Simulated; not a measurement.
Results of a calculation; reference values are marked as such.
Correlation energies from several functionals, in hartree. Species: Lr+ [Rn] 5f14 7s2; Xe [Xe]; Pb2+ [Hg]; Bh [Rn] 5f14 6d5 7s2. Level of theory: non-relativistic Kohn-Sham, exchange-only PBE, spin-polarised, spherical densities, point nucleus (a radial shooting solver on a logarithmic mesh with Libxc functionals). Every spin shell is full or empty, so the densities are truly spherical. Functionals are evaluated on that one density, not self-consistently.

| functional | Lr+ | Xe | Pb2+ | Bh |
|---|---|---|---|---|
| PW92 | -11.047 | -5.1759 | -8.4590 | -11.538 |
| PZ | -11.061 | -5.1765 | -8.4666 | -11.549 |
| Wigner | -5.5398 | -2.8805 | -4.3457 | -5.7068 |
| PBEsol | -7.4052 | -3.2926 | -5.5691 | -7.7577 |
| LYP | -5.6803 | -2.7444 | -4.3957 | -5.9036 |
| AM05 | -10.466 | -4.8262 | -7.9758 | -10.942 |
| TPSS | -6.6508 | -2.9157 | -4.9762 | -6.9674 |
| revTPSS | -6.6992 | -2.9513 | -5.0168 | -7.0176 |
| SCAN | -6.7287 | -2.9046 | -5.0088 | -7.0470 |
| B95 | -8.3342 | -3.5513 | -6.1930 | -8.7225 |
| Tao-Mo | -6.5353 | -2.8153 | -4.8691 | -6.8496 |

Run times: 4 timed runs behind this took 0.33 to 0.55 s of wall time each, on one thread (processor not recorded).
